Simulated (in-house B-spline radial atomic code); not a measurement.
## BLYP excitations of Fr VIII (Fr7+)

Method: BLYP. Computed with a B-spline radial code for spherical atoms: linear response of the closed shell [Xe] 4f14 5d10 6s2 with the functional's adiabatic kernel; scalar-relativistic (spin-free one-electron X2C), finite nucleus, no spin-orbit coupling, no double excitations, S, P, D and F terms only; shells from n = 4 respond. Only terms of natural parity with L up to 3 were computed.

Spin-orbit coupling is strong here, so these LS terms don't match observed levels.

Command:
```bash
python run_td.py task.json out
```
Settings (radii: box in bohr, nucleus in fm):
```
Z                        87
electrons                80
configuration            [Xe] 4f14 5d10 6s2
hamiltonian              x2c
method                   b88,lyp
box_radius               12.81
rms_radius               5.6951
intervals                69
```

Time taken, with all properties: 1.7 s on 1 thread of Intel(R) Xeon(R) 6975P-C (Granite Rapids), with other jobs on the host.

The lowest states, in the order of their Tamm-Dancoff energies; the method's threshold (minus the highest occupied level) is 102.41 eV. Labels give the largest channel, * marks a mixed state, and oscillator strengths are full-response dipole values. Semilocal kernels can invert the small singlet-triplet splittings of Rydberg terms. Energies in eV:

| state | full response | Tamm-Dancoff | oscillator strength |
| --- | --- | --- | --- |
| 6s → 6p 3P | 19.445 | 19.503 | - |
| 6s → 6p 1P | 23.507 | 24.092 | 1.72 |
| 6s → 5f 3F | 37.91 | 37.96 | - |
| 6s → 5f 1F | 39.52 | 39.53 | - |
| 6s → 6d 3D | ? | ? | - |
| 6s → 6d 1D | 45.13 | 45.15 | - |
| 6s → 7s 3S | ? | ? | - |
| 6s → 7s 1S | 51.22 | 51.27 | - |
| 5d → 6p 3P | 55.63 | 55.66 | - |
| 5d → 6p 3F | 55.85 | 55.86 | - |

(1) Where does 6s → 7s 3S lie?

(2) Where does 6s → 6d 3D lie?

(3) How large is the singlet-triplet splitting of 6s → 6p (P terms) in Tamm-Dancoff?

(4) What polarisabilities and dispersion coefficient does the method give?

Answers

(1) At 50.11 eV in full response, 50.11 eV in Tamm-Dancoff.

(2) At 43.70 eV in full response, 43.72 eV in Tamm-Dancoff.

(3) 4.59 eV, from the unrounded values.

(4) Dipole 3.794 bohr³, quadrupole 5.693 bohr⁵, C6 16 hartree·bohr⁶ for two such species.
